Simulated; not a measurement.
The nuclear charge of the astatine ion At2+ is varied continuously with 83 electrons held in [Hg] 6p3. Calculated with a radial shooting solver on a logarithmic mesh with Libxc functionals: Dirac Kohn-Sham, PBE, spin-unpolarised, spherical densities, point nucleus; open shells are shared between the two j in proportion to 2j + 1. By the Hellmann-Feynman theorem dE/dZ = E(electron-nucleus)/Z, the electronic potential at the nucleus.

[
 {"Z": "84", "E (hartree)": "-22247.4046", "E(electron-nucleus)/Z (hartree)": "-672.522", "HOMO": "6p3/2", "e(HOMO) (eV)": "-12.214", "<r> HOMO (bohr)": "2.718"},
 {"Z": "84.5", "E (hartree)": "-22585.3182", "E(electron-nucleus)/Z (hartree)": "-679.139", "HOMO": "6p3/2", "e(HOMO) (eV)": "-16.945", "<r> HOMO (bohr)": "2.559"},
 {"Z": "85", "E (hartree)": "-22926.5493", "E(electron-nucleus)/Z (hartree)": "-685.792", "HOMO": "6p3/2", "e(HOMO) (eV)": "-22.050", "<r> HOMO (bohr)": "2.429"},
 {"Z": "85.5", "E (hartree)": "-23271.1171", "E(electron-nucleus)/Z (hartree)": "-692.485", "HOMO": "6p3/2", "e(HOMO) (eV)": "-27.498", "<r> HOMO (bohr)": "2.319"},
 {"Z": "86", "E (hartree)": "-23619.0416", "E(electron-nucleus)/Z (hartree)": "-699.220", "HOMO": "6p3/2", "e(HOMO) (eV)": "-33.269", "<r> HOMO (bohr)": "2.224"}
]

The central difference of E at Z = 85 is -685.799 hartree, to compare with the third column; the second derivative is -13.3 hartree.

Time and hardware: 5 timed runs behind this took 0.2 s of wall time each, on one thread (processor not recorded).
